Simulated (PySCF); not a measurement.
**Partial charges of `[BH3-][NH+](C)C`**

Compound: C2H10BN.
Z-matrix (Å and degrees, PBE0-D3(BJ)/def2-SVP geometry), rows numbered from 1:
```
B 
N   1  1.6305
C   2  1.4669  1  111.84
C   2  1.4670  1  111.87  3  -126.57
H   1  1.2260  2  105.68  3   -56.81
H   1  1.2271  2  105.62  3    63.24
H   1  1.2260  2  105.73  3  -176.71
H   2  1.0214  1  104.70  3   116.70
H   3  1.0964  2  108.92  1    56.04
H   3  1.0980  2  108.29  1   -61.45
H   3  1.1015  2  111.36  1   177.86
H   4  1.1015  2  111.35  1  -177.97
H   4  1.0964  2  108.92  1   -56.16
H   4  1.0980  2  108.29  1    61.35
```

Density: PBE0/pcSseg-1 (PySCF); schemes: Mulliken, IAO, Hirshfeld and ESP-fitted. Geometry: PBE0-D3(BJ)/def2-SVP; no solvent, vibrations or thermal averaging.

Question: Tabulate the Mulliken, IAO, Hirshfeld and ESP-fitted charges.

Answer: In e; atoms taken as equivalent share a row and are averaged (×n: the atom named and its like, n in all):

```
    atom                      environment  Mulliken     IAO  Hirshfeld  ESP-fitted
      B1            four-coordinate boron    -0.105  -0.393     -0.095      -0.167
      N2  nitrogen bonded to B, 2 C and H    -0.508  -0.133     +0.004      +0.145
   C3/C4                  N-methyl carbon    -0.117  -0.303     -0.041      -0.443
H5/H6/H7                     B–H hydrogen    -0.074  -0.031     -0.108      -0.116
      H8                     N–H hydrogen    +0.236  +0.285     +0.152      +0.262
 H9 (×6)                  methyl hydrogen    +0.139  +0.157     +0.057      +0.166
```

Mean size of the charges over all atoms: ESP-fitted 0.200 e, IAO 0.175 e, Mulliken 0.153 e, Hirshfeld 0.071 e. Each set sums to the total charge, 0, to within 0.001 e. The IAO scheme projects the occupied orbitals on a minimal set of polarised atomic orbitals and counts the electrons in each atom's part of it.

Some averages cover members that differ in this geometry: H9 (×6), ESP-fitted +0.141 to +0.186; H9 (×6), Mulliken +0.120 to +0.152; H9 (×6), IAO +0.138 to +0.169 e.

Lowest charge. The schemes don't all agree: Mulliken N2 (-0.508); IAO B1 (-0.393); Hirshfeld H5/H6/H7 (-0.108); ESP-fitted C3/C4 (-0.443).

Highest charge. All schemes agree: Mulliken H8 (+0.236); IAO H8 (+0.285); Hirshfeld H8 (+0.152); ESP-fitted H8 (+0.262).

Question: Sum the charges by element, for elements with more than one atom.

Answer: 
| element | atoms | Mulliken | IAO | Hirshfeld | ESP-fitted |
| --- | --- | --- | --- | --- | --- |
| C | 2 | -0.235 | -0.606 | -0.081 | -0.887 |
| H | 10 | +0.848 | +1.132 | +0.172 | +0.908 |

Question: How many electrons does the IAO scheme count on B1?

Answer: Z − q = 5 − (-0.393) = 5.393.

Question: How closely do the schemes follow one another over all atoms?

Answer: Correlation coefficient and root-mean-square difference: IAO with ESP-fitted 0.86, 0.117 e; Hirshfeld with ESP-fitted 0.74, 0.176 e; IAO with Hirshfeld 0.73, 0.156 e; Mulliken with IAO 0.72, 0.147 e; Mulliken with Hirshfeld 0.60, 0.152 e; Mulliken with ESP-fitted 0.47, 0.216 e.

These values come from a run that also computed NMR shieldings. The run took 5.5 s of wall time on an x86-64 server with one thread, on a shared host.
